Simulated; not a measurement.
Reaction (ligand exchange at the Si–O bond): `NB(O[SiH3])O[SiH3]` + `BN[SiH2]C` → `BN([SiH3])[SiH2]C` + `NB(O)O[SiH3]`

Calculated with an electronic-structure code (gas phase, PBE0-D4/def2-TZVP geometries, no zero-point term in ΔE). CBS: MP2 limit from def2 TZ/QZ plus the TZ coupled-cluster correction, frozen cores. This one scheme is used for every species. One conformer a species, not always the lowest.

```tsv
species	CCSD(T)/CBS(def2) energy (Eh)
`NB(O[SiH3])O[SiH3]`	-813.03854
`BN[SiH2]C`	-411.50828
`BN([SiH3])[SiH2]C`	-701.80462
`NB(O)O[SiH3]`	-522.72484
```

Q: Work out ΔE.

A: ΔE = (-701.80462) + (-522.72484) − (-813.03854) − (-411.50828) = 0.01736 Eh = +10.9 kcal/mol.

Largest T1 diagnostic among the species: 0.012.

In def2-TZVPP, CCSD(T) changes the Hartree–Fock value by −3.7 kcal/mol (the triples alone add −0.6 kcal/mol) and MP2 changes it by −4.1 kcal/mol.

Wall-clock times of runs on species here: PBE0-D4/def2-TZVP vibrational analysis (3 runs), 90 s to 3.8 min each. They ran on 2 to 4 threads of AMD EPYC 7R13 or Intel Xeon Platinum 8375C (where recorded), plus one NVIDIA H100 GPU for one of the runs. Some shared hosts and GPUs; development build.
